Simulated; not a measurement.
Reactions of C₂H₆FN (`CC(N)F`).

Computed with an electronic-structure code on PBE0-D4/def2-TZVP structures; ΔE is electronic, products minus reactants. CBS: MP2 limit from def2 TZ/QZ plus the TZ coupled-cluster correction, frozen cores. This one scheme is used for every species. Functionals use def2-TZVPP. One conformer a species, not always the lowest.

| reaction | PBE-D4 (eV) | MP2/CBS(def2) (eV) | r2SCAN-D4 (eV) | PBE0-D4 (eV) | CCSD(T)/CBS(def2) (eV) |
| --- | --- | --- | --- | --- | --- |
| `CC(N)F` + H₂ → `CCN` + H–F | -0.39 | -0.58 | -0.34 | -0.47 | -0.54 |
| `CC(N)F` + `OCS` → `NC(F)OCS` + CH₄ | -0.07 | 0.00 | -0.12 | -0.06 | -0.02 |
| `CC(N)F` + H₂S → `CC(F)S` + NH₃ | 0.13 | 0.10 | 0.16 | 0.17 | 0.14 |
| `CC(N)F` + `BN` → `BNC(C)F` + NH₃ | 0.09 | 0.04 | 0.09 | 0.08 | 0.04 |
| `CC(N)F` + `O=C(O)O` → `COC(=O)O` + `NCF` | 0.63 | 0.69 | 0.65 | 0.65 | 0.65 |
| `CC(N)F` + CH₃SH → `CSC(N)F` + CH₄ | -0.02 | 0.02 | 0.00 | 0.04 | 0.06 |

Largest T1 diagnostic: 0.014, for `O=C(O)O`.

Wall times of runs on species here: PBE0-D4/def2-TZVP vibrational analysis (15 runs), 0.15 s to 4.3 min each. They ran on 2 to 4 threads of various AMD EPYC, Arm Neoverse and Intel Xeon processors (where recorded). Some shared hosts; development build.
